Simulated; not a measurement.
Charge is removed step by step from the 6s down level of Am2+, starting from [Xe] 4f14 5d10 5f7 6s(up 1, down 1) 6p6. Method: scalar-relativistic Kohn-Sham, r2SCAN, spin-polarised, spherical densities, finite nucleus; open shells are filled with parallel spins first (spin-orbit coupling, left out, can overturn this in heavy ions); meta-GGA in the generalised Kohn-Sham scheme; Fermi nuclear charge, rms radius 5.9048 fm; computed with a radial shooting solver on a logarithmic mesh with Libxc functionals.

removed (e)  E - E(0) (eV)  eigenvalue (eV)  E minus straight line (eV)
0                    0.000          -62.381                       0.000
0.25                15.938          -65.290                      -1.112
0.5                 32.610          -68.247                      -1.490
0.75                50.027          -71.249                      -1.123
1                   68.200          -74.298                       0.000

Removing the whole electron costs 68.200 eV by Delta-SCF, against 62.381 eV from minus the eigenvalue at the starting occupation. Slater's transition state (half an electron removed) gives 68.247 eV. Integrating minus the eigenvalue over the occupation (Janak's theorem) gives 68.277 eV. In this scalar-relativistic scheme the density is built from large components alone, so the theorem holds only approximately. The mean slope of the eigenvalue, de/dn, is 11.9 eV per electron.

Cost: 5 timed runs behind this took 0.28 to 0.3 s of wall time each (median 0.3 s), on one thread (processor not recorded).
